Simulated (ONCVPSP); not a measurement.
# zirconium: ONCV pseudisation with BLYP, scalar-relativistic reference atom.

ONCVPSP 4.0.1 input, shortened (lines: element, Z, core and valence counts, functional; n l f; lmax; l rc ep ncon nbas qcut; lloc lpopt rc5 dvloc0; l nproj debl; icmod fcfact rcfact), BLYP, scalar-relativistic:

```
  Zr 40.00    8    1  -106131      upf
    1    0    2.00
    2    0    2.00
    2    1    6.00
    3    0    2.00
    3    1    6.00
    3    2   10.00
    4    0    2.00
    4    1    6.00
    4    2    2.00
    2
    0    2.50    0.42    3    6    2.90
    1    2.05    0.10    4    7    3.20
    2    2.35    0.00    4    9    8.00
    1    5    2.05    0.00
    0    3    3.40
    1    0    1.40
    2    1    3.50
    3    1.75    1.10
```

All-electron outer shells of the reference configuration (BLYP, scalar-relativistic, ld1.x):

```tsv
shell	level (eV)	outermost node (bohr)	outermost maximum (bohr)
4d	-17.25	0.58	1.57
```

(1) Does this generation succeed?

## Answers

(1) No. ONCVPSP 4.0.1 stopped with "ERROR pspot: first pseudo wave function has node, program will stop": the optimised pseudo-wave of the first projector has a node, so the radial equation cannot be inverted for a potential. It happened in the s channel.

Time and hardware: the ONCVPSP run behind this lasted 0.71 s of wall time on one thread (processor not recorded).
